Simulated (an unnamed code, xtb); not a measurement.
Pulling on the C5–H6 bond in CH5OSb (SMILES C[O][SbH2]) (multiplicity 1 held, fragments rigid). Energies count from the point at 1.097 Å.
Geometry at that point (charge 0, multiplicity 1):
```
atom    x (Å)    y (Å)    z (Å)
----  -------  -------  -------
Sb    -0.3916   0.2729   0.3797
H     -1.5274  -0.6889  -0.5020
H     -0.4229   1.4423  -0.8947
O      1.2163  -0.6790  -0.2641
C      1.3391  -0.9960  -1.6388
H      1.3361  -0.0961  -2.2654
H      2.2903  -1.5146  -1.7777
H      0.5293  -1.6528  -1.9785
```

```json
[
 {"level": "GFN2-xTB", "energy at R = 3.509 Å (kJ/mol)": "497.7", "cost": "-"},
 {"level": "R-HF/def2-SVP", "energy at R = 3.509 Å (kJ/mol)": "743.7", "cost": "-"},
 {"level": "U-HF/def2-SVP", "energy at R = 3.509 Å (kJ/mol)": "356.4", "cost": "-"},
 {"level": "R-MP2/def2-SVP", "energy at R = 3.509 Å (kJ/mol)": "573.8", "cost": "-"},
 {"level": "U-MP2/def2-SVP", "energy at R = 3.509 Å (kJ/mol)": "432.9", "cost": "-"},
 {"level": "R-SCS-MP2/def2-SVP", "energy at R = 3.509 Å (kJ/mol)": "553.2", "cost": "-"},
 {"level": "U-SCS-MP2/def2-SVP", "energy at R = 3.509 Å (kJ/mol)": "439.8", "cost": "-"},
 {"level": "R-CCSD/def2-SVP", "energy at R = 3.509 Å (kJ/mol)": "498.3", "cost": "-"},
 {"level": "U-CCSD/def2-SVP", "energy at R = 3.509 Å (kJ/mol)": "435.5", "cost": "-"},
 {"level": "R-CCSD(T)/def2-SVP", "energy at R = 3.509 Å (kJ/mol)": "371.8", "cost": "-"},
 {"level": "U-CCSD(T)/def2-SVP", "energy at R = 3.509 Å (kJ/mol)": "435.9", "cost": "-"},
 {"level": "CASSCF(2,2)/def2-SVP", "energy at R = 3.509 Å (kJ/mol)": "404.2", "cost": "-"},
 {"level": "SC-NEVPT2 on CASSCF(2,2)/def2-SVP", "energy at R = 3.509 Å (kJ/mol)": "426.6", "cost": "×1"},
 {"level": "FIC-NEVPT4(SD) on CASSCF(2,2)/def2-SVP", "energy at R = 3.509 Å (kJ/mol)": "433.8", "cost": "×1"},
 {"level": "FIC-MRCISD on CASSCF(2,2)/def2-SVP", "energy at R = 3.509 Å (kJ/mol)": "432.1", "cost": "-"},
 {"level": "FIC-MRCISD+Q on CASSCF(2,2)/def2-SVP", "energy at R = 3.509 Å (kJ/mol)": "434.5", "cost": "×2"}
]
```

The rows run from 356.4 (U-HF/def2-SVP) to 743.7 kJ/mol (R-HF/def2-SVP). In def2-SVP the value moves R-HF 743.7, R-MP2 573.8, R-CCSD 498.3, R-CCSD(T) 371.8, a shift of -371.9 from R-HF to R-CCSD(T). At this length restricted coupled cluster breaks down: R-CCSD ends too high and the triples correction drags R-CCSD(T) too low (U-CCSD(T) gives 435.9 and FIC-MRCISD+Q 434.5 kJ/mol), which is a failure of the method and not the bond's true energy.

Restricted levels (R-, RO-) in cc, def2 and unpolarised 6-31G sets keep to the state of the molecule at rest. U- levels take the lowest unrestricted solution at each point, which mixes spins at long bonds. Active spaces are followed from a long bond inwards. Levels need not reach the same state.

Cores are frozen in the correlated methods. Filled d and f shells under p-block atoms count as core.

Doubts at one or more of the structures used: a restricted determinant that unrestricted orbitals would lower (R-HF/def2-SVP, R-MP2/def2-SVP, R-SCS-MP2/def2-SVP, R-CCSD/def2-SVP, R-CCSD(T)/def2-SVP); a spin-contaminated determinant (U-HF/def2-SVP, U-MP2/def2-SVP, U-SCS-MP2/def2-SVP, U-CCSD/def2-SVP, U-CCSD(T)/def2-SVP); other coupled-cluster roots lie near (R-CCSD/def2-SVP, R-CCSD(T)/def2-SVP); T1 above 0.05 (R-CCSD/def2-SVP, R-CCSD(T)/def2-SVP).

Programs: the unnamed code with Gaussian orbitals; xtb for the GFN methods. Each number belongs to the level named beside it. In def2 rows elements past Kr take small-core potentials, without spin–orbit coupling. The GFN methods have no spin term and hold the electronic entropy of 300 K.

Costs are rough ratios of core time to FIC-NEVPT4(SD) on CASSCF(2,2)/def2-SVP (about 4 s over the structures, on one shared machine); a dash marks a level with no comparable run of its own.
